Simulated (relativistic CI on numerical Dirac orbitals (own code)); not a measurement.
## Electric-dipole transitions in Lr XXV

These numbers are calculated, not measured: Dirac-Coulomb-Breit CI, orbitals from a KLI potential per configuration, model QED (radiative potential, 1s self-energy scaled to tabulated hydrogen-like ionisation energies), unscaled Slater integrals (own radial code, finite nucleus).

CI space (outside the closed core [Kr] 4d10 4f14): 5s2 5p6 5d10 5f, 5s2 5p6 5d10 6s, 5s2 5p6 5d10 6p, 5s2 5p6 5d10 5g, 5s2 5p6 5d9 5f2, 5s2 5p6 5d10 6d, 5s2 5p6 5d9 5f 6s, 5s2 5p6 5d9 5f 5g, 5s2 5p6 5d10 7s, 5s2 5p6 5d10 6f, 5s2 5p5 5d10 5f2, 5s2 5p6 5d9 5f 6p, 5s2 5p6 5d10 7p, 5s2 5p6 5d10 7d, 5s2 5p6 5d10 6g, 5s2 5p5 5d10 5f 5g, 5s2 5p6 5d10 8s, 5s 5p6 5d10 5f2, 5s2 5p6 5d10 8p, 5s2 5p5 5d10 5f 6s. Double excitations out of closed p, d and f shells are left out; levels of such configurations are missing from the list, as are those of other unlisted configurations, and high levels can miss mixing partners.

```csv
λ vac (nm),Lower,Upper,A (s⁻¹),gf,Branching (%)
5.1313,5s2 5p6 5d10 5f 2F°_5/2 [2],5s2 5p6 5d9 5f 6p 2G_7/2 [208],1.13e+12,3.57e+00,87.2
5.5518,5s2 5p6 5d10 5f 2F°_5/2 [2],5s2 5p6 5d9 5f 6p 2F_5/2 [192],4.26e+12,1.18e+01,89.5
5.5799,5s2 5p6 5d10 5f 2F°_7/2 [3],5s2 5p6 5d9 5f 6p 2F_7/2 [196],4.84e+12,1.81e+01,99.1
5.6075,5s2 5p6 5d10 5f 2F°_7/2 [3],5s2 5p6 5d9 5f 6p 2D_5/2 [194],4.24e+12,1.20e+01,97.2
5.6134,5s2 5p6 5d10 5f 2F°_7/2 [3],5s2 5p6 5d9 5f 6p 2G_9/2 [193],3.26e+12,1.54e+01,99.4
5.6315,5s2 5p6 5d10 5f 2F°_5/2 [2],5s2 5p6 5d9 5f 6p 4H_7/2 [187],1.89e+12,7.18e+00,92.8
5.6356,5s2 5p6 5d10 5f 2F°_5/2 [2],5s2 5p6 5d9 5f 6p 2D_3/2 [186],2.86e+12,5.45e+00,98.7
5.6872,5s2 5p6 5d10 5f 2F°_5/2 [2],5s2 5p6 5d9 5f 6p 4H_7/2 [184],1.44e+12,5.58e+00,86.2
5.6884,5s2 5p6 5d10 5f 2F°_7/2 [3],5s2 5p6 5d9 5f 6p 2H_9/2 [190],8.19e+11,3.97e+00,97.8
5.6946,5s2 5p6 5d10 5f 2F°_5/2 [2],5s2 5p6 5d9 5f 6p 2F_5/2 [181],2.28e+12,6.64e+00,91.1
5.7127,5s2 5p6 5d10 6p 2P°_3/2 [5],5s2 5p6 5d9 5f 6p 2D_5/2 [277],8.01e+12,2.35e+01,96.9
5.7380,5s2 5p6 5d10 6p 2P°_3/2 [5],5s2 5p6 5d9 5f 6p 2S_1/2 [276],9.09e+12,8.97e+00,96.9
5.7531,5s2 5p6 5d10 6p 2P°_1/2 [4],5s2 5p6 5d9 5f 6p 2P_1/2 [235],9.25e+12,9.18e+00,99.5
5.7563,5s2 5p6 5d10 6s 2S_1/2 [1],5s2 5p6 5d9 5f 6s 2P°_3/2 [174],8.89e+12,1.77e+01,100.0
5.7637,5s2 5p6 5d10 6s 2S_1/2 [1],5s2 5p6 5d9 5f 6s 2P°_1/2 [173],9.00e+12,8.97e+00,99.9
5.7779,5s2 5p6 5d10 6p 2P°_1/2 [4],5s2 5p6 5d9 5f 6p 2D_3/2 [234],8.01e+12,1.60e+01,92.5
5.7782,5s2 5p6 5d10 6p 2P°_3/2 [5],5s2 5p6 5d9 5f 6p 2P_3/2 [275],9.22e+12,1.85e+01,98.3
5.8045,5s2 5p6 5d10 5f 2F°_5/2 [2],5s2 5p6 5d9 5f2 2F_5/2 [176],2.84e+12,8.60e+00,95.4
5.8063,5s2 5p6 5d10 5f 2F°_7/2 [3],5s2 5p6 5d9 5f2 2F_7/2 [183],4.88e+12,1.97e+01,99.9
5.8344,5s2 5p6 5d10 5f 2F°_5/2 [2],5s2 5p6 5d9 5f2 2D_3/2 [175],4.22e+12,8.62e+00,98.6
5.8670,5s2 5p6 5d10 5f 2F°_7/2 [3],5s2 5p6 5d9 5f2 2D_5/2 [179],2.73e+12,8.46e+00,82.8
5.9066,5s2 5p6 5d10 5f 2F°_7/2 [3],5s2 5p6 5d9 5f 6p 4I_9/2 [178],9.30e+11,4.86e+00,98.5
5.9144,5s2 5p6 5d10 5f 2F°_7/2 [3],5s2 5p6 5d9 5f2 2G_9/2 [177],3.69e+12,1.93e+01,99.9
5.9913,5s2 5p6 5d10 5f 2F°_5/2 [2],5s2 5p6 5d9 5f2 2G_7/2 [171],5.14e+12,2.21e+01,99.8
7.3198,5s2 5p6 5d9 5f2 2K_13/2 [22],5s2 5p6 5d9 5f 5g 2L°_15/2 [379],1.61e+12,2.07e+01,89.4
7.3811,5s2 5p6 5d9 5f2 4K_15/2 [37],5s2 5p6 5d9 5f 5g 4L°_17/2 [388],1.76e+12,2.58e+01,93.4
7.4273,5s2 5p6 5d9 5f2 4K_17/2 [44],5s2 5p6 5d9 5f 5g 4L°_19/2 [397],1.45e+12,2.40e+01,76.9
7.4353,5s2 5p6 5d9 5f 6s 4H°_11/2 [14],5s2 5p5 5d10 5f 6s 4G_9/2 [335],1.03e+12,8.53e+00,72.1
15.685,5s2 5p6 5d10 6d 2D_3/2 [6],5s2 5p6 5d10 6f 2F°_5/2 [180],2.76e+11,6.10e+00,87.7
16.973,5s2 5p6 5d10 6d 2D_5/2 [7],5s2 5p6 5d10 6f 2F°_7/2 [185],2.46e+11,8.51e+00,90.8
```

Terms are leading LS components. Brackets give the number of a level in order of energy, since labels repeat. The list gives strong lines, with weight on those to low levels, without lines whose two gauges differ by over a factor of 2.5, among the lowest 400 of 814 levels, so that lines to higher ones, which can be the strongest, are missing. Levels whose partners in the same complex of configurations lie outside the list can be far off, and so can their lines. Rates are taken at the computed energies, electric ones in the length gauge.

At this charge transitions that keep the count of f electrons are usually good to a few per cent. Terms inside the open d or f shell come out 10 to 20 % too wide with unscaled integrals. Levels that differ in their count of f electrons can be misplaced by several ten thousand cm⁻¹, since the correlation energy of f electrons is missing or only estimated; rates across such gaps can be off by orders of magnitude. The computed lowest level isn't the tabulated ground level, which NIST ASD gives as 5f 2F°5/2; for such ions that label comes from theory and may be the wrong one.

LS names give the leading component of a level, which can be under half, so a name can repeat, a term be missing and a line seem to break the LS rules.

Time and hardware: the run behind this took 2.8 s of wall time on one thread of Intel Xeon Platinum 8488C (Sapphire Rapids). The host was shared with other jobs, which can slow a run.
